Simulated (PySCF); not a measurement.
Family: O-capped tin trimers [(RSn)3O(OH)3(HCO2)3]+. All species are isolated molecules in the gas phase. Each species was relaxed from one start; no search for lower structures was made at this level. In the def2 sets, heavy atoms carry core potentials.

All values below come from PBE-D3(BJ)/def2-SVP // PBE0-D3(BJ)/def2-SVP (PySCF). All candidates: charge +1, multiplicity 1. Excitations are Tamm–Dancoff values on a coarser integration grid. The basis has no diffuse functions, so Rydberg states are missing or too high.

```json
{
 "T1 excitation (TDA)": "4.84 eV",
 "LUMO": "-5.11 eV",
 "HOMO": "-10.05 eV"
}
```

### Question
Say which member has these values.
(A) [(CF3Sn)3O(OH)3(HCO2)3]+
(B) [(CF3CH2Sn)3O(OH)3(HCO2)3]+
(C) [(i-C3H7Sn)3O(OH)3(HCO2)3]+
(D) [(CH3Sn)3O(OH)3(HCO2)3]+

### Answer
D, [(CH3Sn)3O(OH)3(HCO2)3]+. The others give [(CF3CH2Sn)3O(OH)3(HCO2)3]+: 4.85 eV, -5.48 eV, -10.43 eV; [(CF3Sn)3O(OH)3(HCO2)3]+: 4.44 eV, -6.03 eV, -10.60 eV; [(i-C3H7Sn)3O(OH)3(HCO2)3]+: 4.31 eV, -5.01 eV, -9.44 eV
